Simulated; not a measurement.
`N[SiH2]OC=O` + `[SiH3][SeH]` → `N[SiH2][SiH2][SeH]` + `O=CO`  (formal exchange of groups at the Si–O bond)

Program: an electronic-structure code. Geometries: PBE0-D4/def2-TZVP. ΔE: electronic, gas phase. CBS: MP2 limit from def2 TZ/QZ plus the TZ coupled-cluster correction, frozen cores. This one scheme is used for every species. DFT in def2-TZVPP. B3LYP here is the variant with VWN-RPA as its local correlation; programs differ in this. For Se outer-core shells are correlated without core-valence functions, which leaves a few kJ/mol of doubt a bond. Scalar relativity is left out up to krypton. Each species was taken in one conformer, which may not be the lowest.

```tsv
level	ΔE (kJ/mol)
B3LYP-D4	94.4
ωB97X-V	97.0
PBE0	82.9
CCSD/def2-TZVPP	103.3
```

(1) What does CCSD(T)/CBS give? (Estimate.)

Largest T1 diagnostic among the species: 0.016.

Answers

(1) The program gave: +98.8 kJ/mol. The listed levels differ from it by -4.4, -1.8, -15.9, 4.5 kJ/mol.

In def2-TZVPP, CCSD(T) changes the Hartree–Fock value by −23.7 kJ/mol (the triples alone add −3.2 kJ/mol) and MP2 changes it by −18.8 kJ/mol. The D4 term adds −6.6 kJ/mol with B3LYP and −3.9 kJ/mol with PBE0; it sums over pairs of atoms, weighted by their polarisabilities, and B3LYP, whose exchange is more repulsive, gets the larger term. From PBE to PBE0 (25 % exact exchange), in def2-TZVPP and without D4, ΔE moves by +7.4 kJ/mol.

CCSD(T)/CBS has its own doubt, a few kJ/mol and more with outer-core shells, so smaller differences from it don't rank the levels.

Wall times of runs on species here (5 to 11 atoms): PBE0-D4/def2-TZVPP single point (4 runs), 1.4 to 4.5 s each on 2 to 4 threads; PBE0-D4/def2-TZVP vibrational analysis (2 runs), 33 to 51 s each on 2 threads. They ran on various AMD EPYC, Arm Neoverse and Intel Xeon processors (where recorded). Some hosts were shared with other jobs. The program was a development build.
